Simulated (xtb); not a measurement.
C2H5ClF2Si, SMILES FC(F)(C)[SiH2]Cl. All values are semi-empirical tight-binding results from xtb (GFN2-xTB unless named), good for trends rather than for accurate numbers. Geometry optimised at GFN2-xTB. This is a generated structure with no PubChem entry under its InChIKey; it may be hypothetical. The values are those of a single conformer.

```yaml
orbital_gap: 5.36 eV
dipole_moment: 2.46 D
zero_point_energy: 41.3 kcal/mol
G − E(el) at 298.15 K (modified RRHO): 20.5 kcal/mol
static polarisability (D4 model): 69.8 bohr³
solvation energy, GFN2-xTB/ALPB(water): -3.3 kcal/mol
solvation energy, GFN2-xTB/ALPB(acetonitrile): -4.3 kcal/mol
```
